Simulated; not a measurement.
A set of 12 reactions (bond dissociation), with CCSD(T)/CBS values in kJ/mol:

```json
{"reaction": "`C[NH][GeH2][NH2]` → `[CH3]`• + `[NH][GeH2][NH2]`•", "ΔE": "395.5"}
{"reaction": "`N[Si](O)(O)S` → `[SH]`• + `N[Si](O)O`•", "ΔE": "418.6"}
{"reaction": "`O[SiH2][CH2][SbH2]` → `[CH2][SiH2]O`• + `[SbH2]`•", "ΔE": "264.7"}
{"reaction": "`CBCNC` → `[CH2]BC`• + `C[NH]`•", "ΔE": "329.3"}
{"reaction": "`CN([SiH3])[SiH2]F` → `C[N][SiH2]F`• + `[SiH3]`•", "ΔE": "462.7"}
{"reaction": "`C#[C][Sn]([F])([F])[Cl]` → Cl• + `C#[C][Sn]([F])[F]`•", "ΔE": "391.5"}
{"reaction": "`N[Si]([SiH3])(Cl)Cl` → `N[Si](Cl)Cl`• + `[SiH3]`•", "ΔE": "335.6"}
{"reaction": "`[OH][InH][S][SiH2]F` → `[OH][InH]`• + `F[SiH2][S]`•", "ΔE": "340.5"}
{"reaction": "`FCC(F)CF` → `[CH2]C(F)CF`• + F•", "ΔE": "486.3"}
{"reaction": "`CN([SiH3])[SiH2]F` → F• + `CN([SiH2])[SiH3]`•", "ΔE": "672.7"}
{"reaction": "`F[SiH](F)[SiH2]Cl` → Cl• + `F[SiH](F)[SiH2]`•", "ΔE": "449.9"}
{"reaction": "`C[CH2][In]([OH])[F]` → F• + `C[CH2][In][OH]`•", "ΔE": "485.9"}
```

Gas-phase electronic energies from the program, PBE0-D4/def2-TZVP geometries. CCSD(T)/CBS adds triple-zeta CCSD(T) − MP2 to the extrapolated MP2 energy (def2 sets, frozen cores). This one scheme is used for every species, atoms too. Functionals use def2-TZVPP. HSE06 is defined as in plane-wave codes. Open shells (•) are unrestricted, without spin–orbit coupling. Spin–orbit coupling would lower the free atoms: a little for Cl, F. Elements past krypton have def2 core potentials. Bonds to Ge, In, Sb, Sn are less sure, by a few kJ/mol each and by 10 to 20 or more in all where they break to atoms, as the def2 sets lack core-valence functions. Scalar relativity is left out up to krypton. One conformer a species, not always the lowest. Close contacts that the SMILES don't draw, and that count in the energies: F···In 2.62 Å in `[OH][InH][S][SiH2]F`.

**Question.** Give the mean, mean absolute and largest difference (level minus CCSD(T)/CBS, kJ/mol) for: r2SCANh-D4, HSE06-D4, PBE, revPBE, BLYP, PBE0, r2SCANh, CAM-B3LYP, RPA@PBE/def2-TZVPP, CCSD/def2-SVP, CCSD(T)/def2-SVP, SCS-MP2/def2-TZVPP, CCSD(T)/def2-TZVPP, SCS-MP2/def2-QZVPP. (An estimate is asked.)

**Answer.** The calculation gave: 
```csv
level,mean,mean absolute,largest
r2SCANh-D4,-31.5,31.5,-44.5
HSE06-D4,-19.8,19.8,-35.3
PBE,-23.0,24.6,-49.2
revPBE,-47.6,47.6,-75.6
BLYP,-47.6,47.6,-79.6
PBE0,-26.2,26.2,-40.8
r2SCANh,-33.7,33.7,-47.9
CAM-B3LYP,-26.4,26.4,-46.2
RPA@PBE/def2-TZVPP,-40.9,40.9,-66.4
CCSD/def2-SVP,-38.4,38.4,-65.0
CCSD(T)/def2-SVP,-32.1,32.1,-61.9
SCS-MP2/def2-TZVPP,-2.0,5.6,-10.5
CCSD(T)/def2-TZVPP,-16.1,16.1,-22.1
SCS-MP2/def2-QZVPP,7.9,7.9,17.4
```

The largest T1 diagnostic in the set is 0.021, for `[OH][InH]`• (customary mark 0.045).

CCSD(T)/CBS is a level of theory with its own doubt, and the functionals carry their triple-zeta basis error, so these figures describe this set and don't rank the functionals.

Wall-clock times of runs on species here (2 to 15 atoms): HSE06-D4/def2-TZVPP single point (10 runs), 0.45 to 7.5 s each on 2 to 4 threads; CCSD(T)/def2-SVP single point (29 runs), 0.4 to 16 s each on 2 to 4 threads; r2SCANh-D4/def2-TZVPP single point (29 runs), 0.8 to 13 s each on 2 to 4 threads; MP2/def2-QZVPP single point (25 runs), 5.5 to 34 s each on 2 to 4 threads; PBE0-D4/def2-TZVP relaxation (29 runs), 1.4 s to 2.2 min each on 2 to 4 threads; CCSD(T)/def2-TZVPP single point (29 runs), 1.1 s to 18 min each on 2 to 4 threads, plus one NVIDIA H100 GPU for one of the runs. They ran on various AMD EPYC, Arm Neoverse and Intel Xeon processors (where recorded). Some hosts and some GPUs were shared, and the program was a development build.
